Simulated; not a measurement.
## Telling isomers of C2H2BNa apart by their spectra

These gas-phase data were calculated for one isomer of C2H2BNa at PBE0-D3(BJ)/pcseg-1 (harmonic, unscaled wavenumbers; equilibrium rotational constants with average atomic masses):

| Property | Result |
| --- | --- |
| rotational constants | 234.3, 2.129, 2.11 GHz |
| all wavenumbers above 1500 cm⁻¹ | 2649, 2582, 2120 |

Candidates:

(1) `[Na][C]1=CB1`, a singlet
(2) `[Na][B]1C=C1`, a singlet
(3) `BC#[C][Na]`, a singlet

Question: Which structure fits?

Answer: Candidate (3). The band at 2647 cm⁻¹ lies where the B–H stretch is expected; (2) has no mode between 2350 and 2900 cm⁻¹. No mode falls between 2750 and 3290 cm⁻¹, where the C–H stretch of (1) would stand.

The same quantities for all candidates:

```tsv
	rotational constants (GHz)	wavenumbers above 1500 cm⁻¹	E above the lowest, PBE0-D3(BJ)/pcseg-1 (kcal/mol)
(1)	28.01, 3.308, 2.958	3162, 2715, 1532	0.2
(2)	33.1, 2.791, 2.574	3217, 3191, 1590	8.3
(3)	234.3, 2.129, 2.11	2649, 2582, 2120	0.0
```

Harmonic stretches to hydrogen usually lie a few per cent above observed fundamentals. Programs: an electronic-structure code.

Timing: 6 timed runs behind this (inputs of 6 atoms) took 9.6 to 47 s of wall time each (median 30 s), on one thread of Arm Neoverse V2. Launch command: `dft run input.yaml --threads 1 --pin off --max-ram 2610MiB --events-out events.jsonl --progress --plain --runs-dir runs`. The hosts were shared, so the times are rough. The program was a development build.
